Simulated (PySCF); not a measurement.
# C2H6Cl2O2Zn2: core ionisation energies

(ClZn-mu-OMe)2, C2H6Cl2O2Zn2 (singlet state).
Bonds: Zn1–Cl2, Zn1–O3, Zn1–O7, O3–C4, O3–Zn5, Zn5–Cl6, Zn5–O7, O7–C8. Hydrogens: H9, H10, H11 on C4; H12, H13, H14 on C8.

Method: PySCF, delta-SCF UKS SCAN, pcX-2 on the ionised atom (unc-x2c-TZVPall on a metal), pcseg-1 elsewhere, spin-free X2C. These are vertical core ionisation energies against the vacuum level, from separate self-consistent calculations with and without the core hole.

Task: List the computed XPS lines with their assignment.

Result: 
```tsv
atom(s)	bonded to	level	binding energy (eV)	2p1/2 (eV)	count
Cl2/Cl6	Zn	Cl 1s	2827.70	–	2
O3/O7	C and 2 Zn	O 1s	538.32	–	2
C4/C8	O and 3 H	C 1s	292.71	–	2
Cl2/Cl6	Zn	Cl 2p3/2	205.07	206.73	2
```

Task: Give the binding energy of C 1s of C4/C8 in hartree and in kJ/mol.

Result: 292.71 eV = 10.7569 Eh = 28242 kJ/mol.

Task: Which photon energy gives electrons from C 1s of C4/C8 a kinetic energy of 100 eV, and what is their de Broglie wavelength?

Result: hν = 292.71 + 100 = 392.71 eV, recoil neglected; λ = 12.264 Å/√(E/eV) = 1.23 Å.

Topologically equivalent atoms share the value of their first member; where this conformer doesn't relate them by symmetry, their own values could differ. Not every level is listed. Spin–orbit and ligand-field terms were added within each 2p shell after the spin-free SCF. 2p1/2 minus 2p3/2 (ligand field included): Cl 1.65 eV. No level of zinc is listed. Geometry: PBE0-D3(BJ)/def2-SVP; no solvent, vibrations or thermal averaging. Metal 2p energies of this one-determinant scheme are less reliable than its 1s energies.

The PySCF run behind this (14 atoms in its input) needed 70 s of wall time on one thread of Arm Neoverse V1, with a peak memory of 1 GiB. The host was shared, so the time is rough.
